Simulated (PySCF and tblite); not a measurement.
Values are calculated unless marked as measured or tabulated.
5 constitutional isomers of C5H3N3O:

| isomer | SMILES |
| --- | --- |
| A | [CH3:1][O:2][C:3]([C:4]#[N:5])([C:6]#[N:7])[C:8]#[N:9] |
| B | [N:1]#[C:2][C:3]([C:4]#[N:5])([C:6]#[N:7])[CH2:8][OH:9] |
| C | [CH:1]#[C:2][c:3]1[n:4][c:5]([N:6]=[CH2:7])[n:8][o:9]1 |
| D | [CH:1]#[C:2][c:3]1[n:4][o:5][c:6]([N:7]=[CH2:8])[n:9]1 |
| E | [O:1]=[CH:2][C:3]#[C:4][c:5]1[n:6][n:7][cH:8][nH:9]1 |

Each isomer is a Boltzmann average at 298.15 K over at most 4 conformers: GFN2-xTB geometries, energies B3LYP/def2-SVP (IEF-PCM, tetrahydrofuran) (D3(BJ) added where defined), GFN2-xTB thermal terms. Programs: PySCF with density fitting and tblite.

(1) Rank the isomers by free energy at 298.15 K.

The search found a single conformer for at least one isomer; other rotamers may be missing.

Results:

(1) 
```csv
isomer,ΔG (kcal/mol),"ΔE, lowest conformer",conformers,largest weight %,rms dipole (D)
B,0.0,0.4,1,100,6.09
E,1.4,0.0,1,100,4.70
A,15.8,16.6,1,100,4.12
D,34.0,33.6,2,74,3.53
C,36.0,35.6,1,100,3.64
```

Time and hardware: the run behind this (12 atoms in its input) took 4 min (wall time) on one thread of Arm Neoverse V2, with a peak memory of 1 GiB. The host was shared with other jobs, which can slow a run.
